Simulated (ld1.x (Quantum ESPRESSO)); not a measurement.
**Mn: PAW pseudisation with PBE, fully relativistic reference atom.**

The input file (ld1.x (Quantum ESPRESSO) 7.5):

```
&input
   title='Mn', zed=25., rel=2, dft='PBE', iswitch=3,
   config='[Ar] 3d5 4s1.75 4p0.25', rel_dist='average',
   nld=5, rlderiv=2.95, eminld=-6.0, emaxld=5.0, deld=0.02
 /
 &inputp
   pseudotype=3, lpaw=.true., tm=.true., lloc=-1, rcloc=1.40,
   nlcc=.true., rcore=1.35,
   which_augfun='PSQ', rmatch_augfun_nc=.true.,
   file_pseudopw='Mn.UPF', file_wfcaegen='ae.wfc', file_wfcncgen='nc.wfc', file_beta='beta', file_chi='chi', file_wfcusgen='us.wfc'
 /
6
4S  1  0   1.75   0.00  2.00  2.70  0.0
4S  1  0   0.00   0.40  2.00  2.70  0.0
3P  2  1   6.00   0.00  1.50  1.80  0.0
4P  3  1   0.25   0.00  1.50  1.80  0.0
3D  3  2   5.00   0.00  1.60  1.85  0.0
3D  3  2   0.00   0.25  1.60  1.85  0.0
 &test
   configts(1)='3p6 3d5 4s1.75 4p0.25'
 /
```

Command:

```bash
ld1.x < Mn.in > Mn.out
```

Output (shortened: banner, matrices, multipoles, cross overlaps and the repeated all-electron block are left out):

```
Program LD1 v.7.5
     --------------------------- All-electron run ----------------------------

     Mn
     dirac relativistic calculation

     atomic number is 25.00
     dft =PBE   lsd =0 sic =0 latt =0  beta=0.20 tr2=1.0E-14
     Exchange-correlation= PBE
                           (   1   4   3   4   0   0   0)
     mesh =1187 r(mesh) = 100.09544 a.u. xmin = -7.00 dx = 0.01250
     1 Ry =  13.60569312 eV, c = 137.03599908

     n l j   nl                  e(Ry)          e(Ha)          e(eV)
     Spin orbit split results
     1 0 0.5 1S 1( 2.00)      -472.4989      -236.2495     -6428.6757
     2 0 0.5 2S 1( 2.00)       -54.6947       -27.3474      -744.1599
     2 1 0.5 2P 1( 2.00)       -46.8470       -23.4235      -637.3859
     2 1 1.5 2P 1( 4.00)       -46.0804       -23.0402      -626.9558
     3 0 0.5 3S 1( 2.00)        -6.3425        -3.1712       -86.2938
     3 1 0.5 3P 1( 2.00)        -4.1061        -2.0530       -55.8657
     3 1 1.5 3P 1( 4.00)        -4.0127        -2.0064       -54.5956
     3 2 1.5 3D 1( 2.00)        -0.5336        -0.2668        -7.2604
     3 2 2.5 3D 1( 3.00)        -0.5249        -0.2625        -7.1422
     4 0 0.5 4S 1( 1.75)        -0.3952        -0.1976        -5.3776
     4 1 0.5 4P 1( 0.08)        -0.1183        -0.0592        -1.6096
     4 1 1.5 4P 1( 0.17)        -0.1153        -0.0577        -1.5688
     Averaged results
     1 0     1S 1( 2.00)      -472.4989      -236.2495     -6428.6757
     2 0     2S 1( 2.00)       -54.6947       -27.3474      -744.1599
     2 1     2P 1( 6.00)       -46.3359       -23.1680      -630.4325
     3 0     3S 1( 2.00)        -6.3425        -3.1712       -86.2938
     3 1     3P 1( 6.00)        -4.0438        -2.0219       -55.0190
     3 2     3D 1( 5.00)        -0.5284        -0.2642        -7.1895
     4 0     4S 1( 1.75)        -0.3952        -0.1976        -5.3776
     4 1     4P 1( 0.25)        -0.1163        -0.0582        -1.5824

     final scf error:  8.8E-15 reached in  27 iterations

     Etot =   -2316.565181 Ry,   -1158.282590 Ha,  -31518.474951 eV

     Ekin =    2346.250113 Ry,    1173.125056 Ha,   31922.359025 eV
     Encl =   -5533.626179 Ry,   -2766.813090 Ha,  -75288.819652 eV
     Eh   =     974.694406 Ry,     487.347203 Ha,   13261.392980 eV
     Exc  =    -103.883521 Ry,     -51.941760 Ha,   -1413.407304 eV

     normalization and overlap integrals

     s(1S/1S) =  1.000000  <r> =   0.0609  <r2> =    0.0050  r(max) =   0.0400
     s(2S/2S) =  1.000000  <r> =   0.2792  <r2> =    0.0922  r(max) =   0.2331
     s(2P/2P) =  1.000000  <r> =   0.2451  <r2> =    0.0740  r(max) =   0.1861
     s(2P/2P) =  1.000000  <r> =   0.2480  <r2> =    0.0756  r(max) =   0.1885
     s(3S/3S) =  1.000000  <r> =   0.8514  <r2> =    0.8371  r(max) =   0.7361
     s(3P/3P) =  1.000000  <r> =   0.8981  <r2> =    0.9519  r(max) =   0.7454
     s(3P/3P) =  1.000000  <r> =   0.9072  <r2> =    0.9713  r(max) =   0.7547
     s(3D/3D) =  1.000000  <r> =   1.2145  <r2> =    1.9926  r(max) =   0.7642
     s(3D/3D) =  1.000000  <r> =   1.2211  <r2> =    2.0161  r(max) =   0.7642
     s(4S/4S) =  1.000000  <r> =   3.0720  <r2> =   10.9712  r(max) =   2.5058
     s(4P/4P) =  1.000000  <r> =   4.4548  <r2> =   23.8663  r(max) =   3.3405
     s(4P/4P) =  1.000000  <r> =   4.5067  <r2> =   24.4253  r(max) =   3.3825

     ------------------------ End of All-electron run ------------------------

     --------------------- Generating PAW atomic setup --------------------

      Generating local potential from pseudized AE potential:
      Matching radius rcloc =   1.4000

      Local pseudo, rcloc= 1.393 Estimated cut-off energy=    12.79 Ry

      Computing core charge for nlcc:

       r > 1.36 : true rho core
       r < 1.36 : rho core = a sin(br)/r    a=   1.05  b=   2.00

      Integrated core pseudo-charge :   0.90

     Fully relativistic calculation: |psi|^2

     Wfc 4S LC norm =  0.99997109 SC norm =  0.00002691 missing  0.00000200
     Speed at rcutus      0.407 a.u.,  v/c =  0.002972,  (v/c)^2 =  0.00000883

     Wfc 3P LC norm =  0.99972318 SC norm =  0.00027682 missing  0.00000000
     Speed at rcutus      0.438 a.u.,  v/c =  0.003197,  (v/c)^2 = -0.00001022

     Wfc 3P LC norm =  0.99972755 SC norm =  0.00027244 missing  0.00000001
     Speed at rcutus      0.440 a.u.,  v/c =  0.003213,  (v/c)^2 = -0.00001033

     Wfc 4P LC norm =  0.99998626 SC norm =  0.00001356 missing  0.00000018
     Speed at rcutus      0.370 a.u.,  v/c =  0.002697,  (v/c)^2 =  0.00000727

     Wfc 4P LC norm =  0.99998657 SC norm =  0.00001037 missing  0.00000307
     Speed at rcutus      0.359 a.u.,  v/c =  0.002618,  (v/c)^2 =  0.00000685

     Wfc 3D LC norm =  0.99983473 SC norm =  0.00016525 missing  0.00000001
     Speed at rcutus      0.548 a.u.,  v/c =  0.004001,  (v/c)^2 =  0.00001600

     Wfc 3D LC norm =  0.99983595 SC norm =  0.00016352 missing  0.00000053
     Speed at rcutus      0.552 a.u.,  v/c =  0.004030,  (v/c)^2 =  0.00001624
      Wfc-us  4S rcutus= 2.667  Estimated cut-off energy=     6.36 Ry
      Wfc-us  4S rcutus= 2.667  Estimated cut-off energy=     8.03 Ry
      Wfc-us  3P rcutus= 1.788  Estimated cut-off energy=    27.14 Ry
      Wfc-us  3P rcutus= 1.788  Estimated cut-off energy=    27.09 Ry
      Wfc-us  4P rcutus= 1.788  Estimated cut-off energy=    51.52 Ry
      Wfc-us  4P rcutus= 1.788  Estimated cut-off energy=    51.44 Ry
      Wfc-us  3D rcutus= 1.833  Estimated cut-off energy=    34.72 Ry
      Wfc-us  3D rcutus= 1.833  Estimated cut-off energy=    34.71 Ry
      Wfc-us  3D rcutus= 1.833  Estimated cut-off energy=    53.12 Ry
      Wfc-us  3D rcutus= 1.833  Estimated cut-off energy=    52.65 Ry

     Required augmentation: PSQ   radius:    2.700000

     Q pseudized with Bessel functions
     Expected ecutrho=     166.0249 due to l1=  2   l2=  2

     Estimated PAW energy = -229.087229 Ryd

     ------------------- End of pseudopotential generation -------------------

     Computing logarithmic derivative in   2.96653
     Computing logarithmic derivative in   2.96653
     Computing the partial wave expansion
     R is outside the sphere for l=    0 j= 0.50
     R is outside the sphere for l=    0 j= 0.50
     R is outside the sphere for l=    1 j= 0.50
     R is outside the sphere for l=    1 j= 0.50
     R is outside the sphere for l=    1 j= 1.50
     R is outside the sphere for l=    1 j= 1.50
     R is outside the sphere for l=    2 j= 1.50
     R is outside the sphere for l=    2 j= 1.50
     R is outside the sphere for l=    2 j= 2.50
     R is outside the sphere for l=    2 j= 2.50

     ---------------------- Testing the pseudopotential ----------------------

     Mn
     dirac relativistic calculation

     atomic number is 25.00   valence charge is 13.00
     dft = SLA  PW   PBX  PBC   lsd =0 sic =0 latt =0  beta=0.20 tr2=1.0E-14
     mesh =1187 r(mesh) = 100.09544 xmin = -7.00 dx = 0.01250

     n l  j  nl             e AE (Ry)       e PS (Ry)    De AE-PS (Ry)
     2 1 0.5 3P   1( 2.00)       -4.10605       -4.10605        0.00000
     2 1 1.5 3P   1( 4.00)       -4.01270       -4.01271        0.00000
     3 2 1.5 3D   1( 2.00)       -0.53363       -0.53363        0.00000
     3 2 2.5 3D   1( 3.00)       -0.52494       -0.52494        0.00000
     1 0 0.5 4S   1( 1.75)       -0.39524       -0.39525        0.00000
     3 1 0.5 4P   1( 0.08)       -0.11830       -0.11830       -0.00000
     3 1 1.5 4P   1( 0.17)       -0.11531       -0.11531       -0.00000

     eps = 9.0E-16  iter =  4

     Etot =   -2316.565181 Ry,   -1158.282590 Ha,  -31518.474951 eV
     Etotps =  -229.087230 Ry,    -114.543615 Ha,   -3116.890546 eV

     Ekin =     190.207657 Ry,      95.103829 Ha,    2587.907012 eV
     Encl =    -440.324575 Ry,    -220.162287 Ha,   -5990.921041 eV
     Ehrt =     124.913213 Ry,      62.456607 Ha,    1699.530846 eV
     Ecxc =    -103.883525 Ry,     -51.941763 Ha,   -1413.407363 eV
     (Ecc =      -0.662300 Ry,      -0.331150 Ha,      -9.011047 eV)

     ---------------------- End of pseudopotential test ----------------------
```

Generation and configuration tests took about 3.4 s on one core of a shared server CPU.
